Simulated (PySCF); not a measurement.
# Correlation energy of Xe (xenon, neutral)

[Kr] 4d10 5s2 5p5 6s1, high-spin 3P determinant (an excited configuration). Calculation: PySCF 2.14, in aug-cc-pVTZ-PP with one added diffuse shell each of d, f type with ECP28MDF (6s5p5d3f, 67 functions); a scalar-relativistic core potential. Frozen: 4s2 4p6 4d10; 8 electrons correlated.

| level | correlation energy (mhartree) |
| --- | --- |
| CCSD | -153.54 |
| (T) | -5.61 |
| CCSD(T) | -159.15 |

Diagnostics: T1 = 0.012, D1 = 0.0425, largest double amplitude 0.043.

The outer electron is Rydberg-like, and this basis confines it to a smaller radius and binds it less than a complete one would.

Cost of the coupled-cluster step: of the order of 11 core-seconds, for 8 correlated electrons.
